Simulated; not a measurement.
All-electron atom: Cf33+ in [Kr] 4d10 4f14 5s2 5p3. Method: scalar-relativistic Kohn-Sham, PBE, spin-unpolarised, spherical densities, finite nucleus; Fermi nuclear charge, rms radius 5.84 fm (estimated from 0.836 A^(1/3) + 0.57 fm); computed with a radial shooting solver on a logarithmic mesh with Libxc functionals.

Radial electron density D(r) = 4 pi r^2 rho(r):

r (bohr)   D(r) (e/bohr)
0.0007715          22.49
0.001013           31.46
0.001329           43.30
0.001745           58.37
0.002309           77.16
0.00303            97.68
0.003977           118.2
0.005221           135.1
0.006853           144.1
0.008995           142.4
0.01181            132.6
0.0155             125.7
0.02034            135.8
0.0267             166.0
0.03505            193.3
0.04637            186.4
0.06086            158.0
0.07989            161.6
0.1049             188.8
0.1376             165.2
0.1807             120.7
0.2371             130.8
0.3113             123.8
0.4086             67.40
0.5363             28.56
0.7096             10.20
0.9314             1.664
1.222            0.07297
1.605          0.0005700

D(r) has 4 maxima, at r = 0.00748, 0.0386, 0.109, 0.265 bohr, and minima at 0.0156, 0.0686, 0.193 bohr, inside which lie 1.82, 10.78, 30.33 electrons.

The run behind this took 0.15 s (wall time) on one thread (processor not recorded).
